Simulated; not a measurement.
Q: The plutonium ion Pu13+ is in [Hg] 6p(1/2: 1, 3/2: 0). All-electron calculation, Dirac Kohn-Sham, relativistic LDA (MacDonald-Vosko exchange, VWN5 correlation), spin-unpolarised, spherical densities, finite nucleus; Fermi nuclear charge, rms radius of each element as measured or else 0.836 A^(1/3) + 0.57 fm. Program: a radial shooting solver on a logarithmic mesh with Libxc functionals. Sub-shells are occupied by j as written (lower j first in brackets). One electron is removed from 5d3/2, 6p1/2, 5d5/2, 6s1/2 in turn, with full relaxation. Which removal costs least, and what does each cost?

A: 6p1/2 220.77 eV; 6s1/2 245.55 eV; 5d5/2 325.93 eV; 5d3/2 336.57 eV. The 6p1/2 electron leaves first.

Timing: 5 timed runs behind this took 0.17 to 0.26 s of wall time each (median 0.18 s), on one thread (processor not recorded).
